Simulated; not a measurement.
Consider the redistribution: `F[SiH](F)S[SiH3]` + `CO[SiH2]Cl` → `F[SiH](F)Cl` + `CO[SiH2]S[SiH3]`.

Computed with an electronic-structure code on PBE0-D4/def2-TZVP structures; ΔE is electronic, products minus reactants. CCSD(T)/CBS is the MP2 limit (def2-TZVPP, def2-QZVPP) plus CCSD(T) − MP2 in def2-TZVPP, frozen cores. DFT in def2-TZVPP. B3LYP here is the variant with VWN-RPA as its local correlation; programs differ in this. One conformer a species, not always the lowest.

| level | ΔE (eV) |
| --- | --- |
| r2SCAN-D4 | 0.00 |
| ωB97X-V | 0.01 |
| ωB97M-V | 0.01 |
| PBE0 | 0.01 |
| B3LYP | 0.04 |
| CCSD/def2-TZVPP | 0.00 |
| SCS-MP2/def2-QZVPP | 0.00 |
| HF/CBS(def2) | 0.05 |

(1) What does CCSD(T)/CBS give? (Estimate.)

Largest T1 diagnostic among the species: 0.012.

Results:

(1) The program gave: -0.01 eV. The listed levels differ from it by 0.01, 0.02, 0.02, 0.02, 0.05, 0.01, 0.01, 0.06 eV.

In def2-TZVPP, CCSD(T) changes the Hartree–Fock value by −0.07 eV (the triples alone add −0.01 eV) and MP2 changes it by −0.08 eV.

CCSD(T)/CBS has its own doubt, a few kJ/mol and more with outer-core shells, so smaller differences from it don't rank the levels.

Wall times of runs on species here (5 to 13 atoms): PBE0-D4/def2-TZVPP single point (4 runs), 1.2 to 5.5 s each; PBE0-D4/def2-TZVP vibrational analysis (3 runs), 52 s to 3.7 min each. They ran on 2 to 4 threads of AMD EPYC 9R45 (where recorded). Some hosts were shared, and the program was a development build.
